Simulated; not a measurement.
`C=[N][AlH][SiH3]` + `N[SiH2]C=O` → `O=C[SiH2][SiH3]` + `C=[N][AlH][NH2]`  (redistribution)

Computed with an electronic-structure code on PBE0-D4/def2-TZVP structures; ΔE is electronic, products minus reactants. CBS: MP2 limit from def2 TZ/QZ plus the TZ coupled-cluster correction, frozen cores. Functionals use def2-TZVPP. Each species was taken in one conformer, which may not be the lowest.

`C=[N][AlH][SiH3]`:

Cartesian coordinates in Å:
```
C -1.210 -1.546 1.593
N -1.010 -0.861 0.576
Al -0.683 0.113 -0.840
Si 1.469 1.275 -0.870
H -0.915 -2.605 1.659
H -1.696 -1.140 2.493
H -1.805 0.147 -1.956
H 2.292 0.868 -2.047
H 1.289 2.753 -0.964
H 2.269 0.996 0.356
```

`N[SiH2]C=O`:

```xyz
9

N     0.993   -0.643   -0.863
Si    0.233    0.680   -0.115
C    -1.096   -0.151    0.999
O    -1.271   -1.345    0.960
H     1.628   -0.592   -1.639
H     0.568   -1.550   -0.749
H    -0.469    1.635   -1.022
H     1.135    1.498    0.743
H    -1.721    0.467    1.686
```

`O=C[SiH2][SiH3]`:

```xyz
10

O    -2.493   -0.775   -0.755
C    -1.443   -0.352   -1.164
Si    0.252   -0.823   -0.373
Si    0.841    0.877    1.127
H    -1.436    0.369   -2.018
H     1.266   -0.902   -1.461
H     0.114   -2.134    0.308
H     2.180    0.604    1.712
H    -0.166    0.958    2.216
H     0.885    2.178    0.407
```

`C=[N][AlH][NH2]`:

```xyz
9

C    -1.388    1.572   -0.529
N    -0.577    0.634   -0.474
Al    0.572   -0.688   -0.441
N     1.164   -1.278    1.115
H    -1.075    2.628   -0.591
H    -2.480    1.418   -0.519
H     1.059   -1.331   -1.794
H     0.901   -0.922    2.019
H     1.823   -2.033    1.213
```

```json
{"level": "LC-ωPBE", "ΔE (kJ/mol)": "-27.8"}
{"level": "HF/def2-TZVPP", "ΔE (kJ/mol)": "-26.2"}
```

Problem. What does CCSD(T)/CBS give? (An estimate is asked.)

Solution. The calculation gave: -29.7 kJ/mol. The listed levels differ from it by 1.9, 3.5 kJ/mol.

Largest T1 diagnostic among the species: 0.016.

From BLYP to BHLYP (50 % exact exchange), in def2-TZVPP and without D4, ΔE moves by +3.3 kJ/mol. Leaving LDA and LC-ωPBE aside and taking each functional with its dispersion term where it has one, the values, not all of them listed here, spread over 4.0 kJ/mol, from BLYP-D4 to HSE06-D4. LDA lies +5.3 kJ/mol from PBE without D4.

CCSD(T)/CBS has its own doubt, a few kJ/mol and more with outer-core shells, so smaller differences from it don't rank the levels.

Wall-clock times of runs on species here (9 to 10 atoms): BLYP-D4/def2-TZVPP single point (4 runs), 2.1 to 2.6 s each; LC-wPBE/def2-TZVPP single point (4 runs), 2.7 to 3.3 s each; PBE0-D4/def2-TZVPP single point (4 runs), 2.8 to 3.4 s each; PBE0-D4/def2-TZVP relaxation (4 runs), 24 s to 3.9 min each; CCSD(T)/def2-TZVPP single point (4 runs), 43 s to 1.7 min each; PBE0-D4/def2-TZVP vibrational analysis (4 runs), 1.9 to 2.3 min each. They ran on 2 threads of various Arm Neoverse and Intel Xeon processors. The hosts were shared, and the program was a development build.
